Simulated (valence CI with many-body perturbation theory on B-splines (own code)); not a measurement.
Results of a calculation; reference values are marked as such.
Level structure of Cn VIII

Level of theory: valence CI with perturbative core correlation (CI+MBPT): five valence electrons over a frozen Dirac-Fock core [Rn] 5f14, radial functions for each j: 7 s, 7 p, 8 d, 6 f, 4 g, 1 h, with the one-electron correlation potential Σ1 (screened to all orders), the two-electron term Σ2, the three-electron term Σ3, Breit, model QED; selected single and double excitations, second order for the rest, scaled by the run's own slope (own B-spline code, finite nucleus).

No measured levels were compared; by estimate terms of the open shell hold to 2 to 4 % of their energy, and close levels can change places; different configurations can be misplaced against each other by 1,000 to 8,000 cm⁻¹. Core correlation moves these levels by up to 12000 cm⁻¹, and in measured spectra 5 to 20 % of such shifts remained as error; rates that hang on mixing are uncertain with them. Among the levels kept, up to 930 cm⁻¹ of a level comes from second order outside the variational space, and about a tenth of that is noise between levels of different J, which matters for small intervals. Only levels of the ground parity were solved; by the run's estimate the other parity begins above the list, which can be wrong where configurations are misplaced. The start configuration was taken from a lighter ion of the sequence.

Levels 1 to 45 of 49, with energies above the lowest level, (6d3/2^4 6d5/2) J=5/2. "Leading %" is the weight of the configuration and term that name the level; weights of strongly mixed levels are sums over their largest components and can fall short. In the jj column 3d3/2^4 stands for four electrons in 3d with j = 3/2.

```tsv
No.	Configuration	Term	J	E (cm⁻¹)	Leading %	Leading jj	Second component
1	6d⁵	⁴P	5/2	0.0	29	6d3/2^4 6d5/2 (85 %)	22 % 6d⁵ ⁶S
2	6d⁵	⁶S	5/2	23527	38	6d3/2^3 6d5/2^2 (78 %)	24 % 6d⁵ ²F
3	6d⁵	⁴G	7/2	35042	36	6d3/2^3 6d5/2^2 (96 %)	22 % 6d⁵ ⁴D
4	6d⁵	⁴D	3/2	35576	42	6d3/2^3 6d5/2^2 (94 %)	31 % 6d⁵ ⁴P
5	6d⁵	⁴G	11/2	38349	41	6d3/2^3 6d5/2^2 (95 %)	38 % 6d⁵ ²H
6	6d⁵	⁴G	9/2	41069	38	6d3/2^3 6d5/2^2 (91 %)	24 % 6d⁵ ²G
7	6d⁵	⁴P	1/2	41414	42	6d3/2^3 6d5/2^2 (73 %)	21 % 6d⁵ ²S
8	6d⁵	⁴D	5/2	41719	36	6d3/2^3 6d5/2^2 (83 %)	22 % 6d⁵ ²D
9	6d⁵	²F	7/2	48024	36	6d3/2^3 6d5/2^2 (91 %)	29 % 6d⁵ ²G
10	6d⁵	²D	3/2	57650	54	6d3/2^3 6d5/2^2 (71 %)	22 % 6d⁵ ⁴F
11	6d⁵	²D	5/2	58310	32	6d3/2^2 6d5/2^3 (77 %)	23 % 6d⁵ ⁶S
12	6d⁵	⁴D	7/2	64828	50	6d3/2^2 6d5/2^3 (93 %)	35 % 6d⁵ ⁴G
13	6d⁵	⁴D	1/2	64970	32	6d3/2^4 7s (52 %)	30 % 6d⁴7s ⁴P
14	6d⁵	²I	11/2	67744	52	6d3/2^2 6d5/2^3 (96 %)	44 % 6d⁵ ⁴G
15	6d⁵	⁴G	9/2	68181	52	6d3/2^2 6d5/2^3 (89 %)	37 % 6d⁵ ²G
16	6d⁵	⁴D	1/2	69455	40	6d3/2^2 6d5/2^3 (63 %)	17 % 6d⁵ ⁴P
17	6d⁵	⁴P	3/2	71240	47	6d3/2^2 6d5/2^3 (88 %)	34 % 6d⁵ ⁴F
18	6d⁵	²F	5/2	72346	42	6d3/2^2 6d5/2^3 (89 %)	23 % 6d⁵ ⁴D
19	6d⁵	²I	13/2	73746	99	6d3/2^2 6d5/2^3 (99 %)	
20	6d⁵	²G	7/2	79122	52	6d3/2^2 6d5/2^3 (92 %)	37 % 6d⁵ ²F
21	6d⁵	²H	9/2	80055	50	6d3/2^2 6d5/2^3 (97 %)	46 % 6d⁵ ⁴F
22	6d⁵	⁴F	5/2	80783	62	6d3/2^2 6d5/2^3 (91 %)	20 % 6d⁵ ²D
23	6d⁵	²D	3/2	83942	83	6d3/2^2 6d5/2^3 (67 %)	
24	6d⁵	²S	1/2	85550	32	6d3/2^2 6d5/2^3 (66 %)	31 % 6d⁵ ⁴P
25	6d⁵	²G	7/2	86837	41	6d3/2^2 6d5/2^3 (86 %)	31 % 6d⁵ ²F
26	6d⁴7s	⁶D	3/2	87200	64	6d3/2^3 6d5/2 7s (82 %)	23 % 6d⁴7s ⁴P
27	6d⁵	²G	9/2	94536	66	6d3/2^2 6d5/2^3 (81 %)	13 % 6d⁵ ²H
28	6d⁴7s	⁶D	5/2	96791	43	6d3/2^3 6d5/2 7s (47 %)	10 % 6d⁵ ⁴P
29	6d⁵	⁴P	5/2	100410	24	6d3/2 6d5/2^4 (59 %)	20 % 6d⁴7s ⁶D
30	6d⁴7s	⁶D	7/2	102300	37	6d3/2^3 6d5/2 7s (74 %)	23 % 6d⁴7s ⁴F
31	6d⁴7s	²P	1/2	103640	33	6d3/2^3 6d5/2 7s (70 %)	28 % 6d⁴7s ⁴D
32	6d⁵	²P	3/2	103990	42	6d3/2^2 6d5/2^3 (62 %)	30 % 6d⁵ ²D
33	6d⁴7s	⁴F	9/2	104090	30	6d3/2^3 6d5/2 7s (74 %)	22 % 6d⁴7s ⁶D
34	6d⁵	²F	7/2	107270	30	6d3/2 6d5/2^4 (90 %)	27 % 6d⁵ ⁴F
35	6d⁵	²D	5/2	107470	52	6d3/2^2 6d5/2^3 (58 %)	20 % 6d⁵ ²F
36	6d⁵	⁴D	3/2	109310	25	6d3/2 6d5/2^4 (76 %)	22 % 6d⁵ ²D
37	6d⁵	²H	11/2	111320	57	6d3/2 6d5/2^4 (95 %)	26 % 6d⁵ ²I
38	6d⁴7s	⁴H	7/2	111620	34	6d3/2^3 6d5/2 7s (75 %)	15 % 6d⁴7s ²G
39	6d⁵	²G	9/2	115460	56	6d3/2 6d5/2^4 (84 %)	16 % 6d⁵ ²H
40	6d⁴7s	⁴F	3/2	115570	22	6d3/2^3 6d5/2 7s (63 %)	19 % 6d⁴7s ⁴D
41	6d⁴7s	⁴G	5/2	116060	27	6d3/2^3 6d5/2 7s (59 %)	15 % 6d⁵ ²D
42	6d⁵	²D	5/2	120350	55	6d3/2 6d5/2^4 (51 %)	13 % 6d⁵ ²F
43	6d⁵	²G	7/2	120770	56	6d3/2 6d5/2^4 (82 %)	24 % 6d⁵ ²F
44	6d⁵	²P	1/2	126850	36	6d3/2 6d5/2^4 (47 %)	13 % 6d⁴7s ⁶D
45	6d⁴7s	⁴H	9/2	127250	37	6d3/2^2 6d5/2^2 7s (84 %)	36 % 6d⁴7s ⁶D
```

The ionisation energy to 6d⁴ ³P0 of the next ion comes out as 99.725 eV. All 49 levels together are meant to be complete up to 135100 cm⁻¹.

Run time: the calculation behind this took 11 min of wall time on one thread of Intel Xeon at 2.3 GHz. The host was shared, so the time is rough.
